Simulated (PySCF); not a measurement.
Predicted microwave data (PBE0/pcSseg-1 in PySCF (dipole) on a GFN2-xTB geometry, gas phase) for one isomer of C6H16NPSi:

| Property | Result |
| --- | --- |
| Rotational constants | A = 2156, B = 796.8, C = 717.6 MHz |
| Dipole components | \|μa\| = 0.68 D, \|μb\| = 1.24 D, \|μc\| = 2.41 D |
| Inertial defect | -164.46 u·Å² |
| κ | -0.89 |

Question: Which candidate fits, each taken in the one conformer that was computed?
A. `[CH2:1]=[N:2][CH2:3][C:4]([CH3:5])([CH3:6])[CH2:7][SiH2:8][PH2:9]` with C1–N2–C3–C4 -134°, N2–C3–C4–C5 -60°, C3–C4–C7–Si8 53°, C4–C7–Si8–P9 169°, C7–Si8–P9–H -177° and -84°
B. `[H]/[N:6]=[CH:5]\[CH2:4][C:2]([CH3:1])([CH3:3])[CH2:7][SiH2:8][PH2:9]` with C1–C2–C4–C5 -64°, C2–C4–C5–N6 116°, C1–C2–C7–Si8 -69°, C2–C7–Si8–P9 -82°, C7–Si8–P9–H -171° and -78°
C. `[CH3:1][P:2]([CH2:3][SiH3:4])[N:5]1[CH2:6][CH2:7][CH2:8][CH2:9]1` with C1–P2–C3–Si4 171°, C1–P2–N5–C6 174°, P2–N5–C6–C7 87°, N5–C6–C7–C8 21°, C6–C7–C8–C9 4°, C7–C8–C9–N5 -27°
D. `[CH3:1][CH2:2]/[C:3]([SiH3:4])=[P:5]/[N:6]([CH3:7])[CH2:8][CH3:9]` with C1–C2–C3–Si4 173°, C3–P5–N6–C7 67°, P5–N6–C8–C9 -75°
E. `[CH3:1][C@@H:2]1[CH2:3][CH2:4][N:5]([Si@@H:6]([CH3:7])[PH2:8])[CH2:9]1` with C4–N5–Si6–C7 -148°, N5–Si6–P8–H -81° and -173°, C1–C2–C3–C4 -161°, C2–C3–C4–N5 36°, C3–C4–N5–Si6 175°, C4–N5–C9–C2 -5°
F. `[CH3:1][CH2:2][P:3]1(=[NH:4])[CH2:5][CH2:6][SiH2:7][CH2:8][CH2:9]1` with C1–C2–P3–N4 -47°, C2–P3–C5–C6 175°, P3–C5–C6–Si7 -62°, C5–C6–Si7–C8 52°, C6–Si7–C8–C9 -53°

Answer: F. It is CCP1(=N)CC[SiH2]CC1, an asymmetric top, point group C1. The candidates at the same level (rigid rotor, commonest isotopes):

```
                    SMILES  A (MHz)  B (MHz)  C (MHz)  μa (D)  μb (D)  μc (D)  Δ (u·Å²)  point group           rotor
       C=NCC(C)(C)C[SiH2]P     1538    650.1    536.4    0.58    0.11    1.66   -163.87           C1  asymmetric top
        CP(C[SiH3])N1CCCC1     1651    846.3    622.2    0.84    0.40    0.53    -90.95           C1  asymmetric top
     CC/C([SiH3])=P/N(C)CC     1612    748.0    555.4    0.89    0.14    0.48    -79.18           C1  asymmetric top
C[C@@H]1CCN([Si@@H](C)P)C1     2144    632.3    519.6    1.45    0.98    0.53    -62.29           C1  asymmetric top
  [H]/N=C\CC(C)(C)C[SiH2]P     1434    696.4    562.9    1.87    2.42    0.44   -180.30           C1  asymmetric top
       CCP1(=N)CC[SiH2]CC1     2156    796.8    717.6    0.68    1.24    2.41   -164.46           C1  asymmetric top
```

`CP(C[SiH3])N1CCCC1` has A 23 % too low; `C[C@@H]1CCN([Si@@H](C)P)C1` has C 28 % too low; `C=NCC(C)(C)C[SiH2]P` has A 29 % too low; `CC/C([SiH3])=P/N(C)CC` has A 25 % too low; `[H]/N=C\CC(C)(C)C[SiH2]P` has A 33 % too low. No structure here is proved a minimum.

Cost: 6 timed runs behind this (PBE0/pcSseg-1 NMR shielding; inputs of 25 atoms) took 45 to 76 s of wall time each (median 63 s), on one thread of Arm Neoverse V1 or Arm Neoverse V2 (where recorded). Some hosts were shared, so the times are rough.
